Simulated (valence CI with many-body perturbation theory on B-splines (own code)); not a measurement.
# Which ion has this spectrum?

A relativistic CI+MBPT calculation for an atom or ion with 41 electrons gives these levels (cm⁻¹):

```
   J  Parity        E     g
 5/2    even        0  1.23
 5/2    even   646089  1.32
 7/2    even   700011  1.17
 3/2    even   709029  1.11
11/2    even   710906  1.09
 9/2    even   735759  1.13
 5/2    even   754734  1.12
 7/2    even   773256  1.05
 1/2    even   777801  1.70
 3/2    even   864850  0.81
 5/2    even  1339044  1.34
 7/2    even  1384078  1.21
11/2    even  1390035  1.09
 9/2    even  1397398  1.14
```

The energies are calculated, and their last digits are not significant.

(1) Which is it?
A. Es58+
B. Cf57+
C. Md60+
D. Fm59+

Results:

(1) D. Fm59+, ground level (4d3/2^4 4d5/2) J=5/2.

Timing: the run behind this took 3.4 min of wall time on one thread of Arm Neoverse V1. The host was shared, so the time is rough.
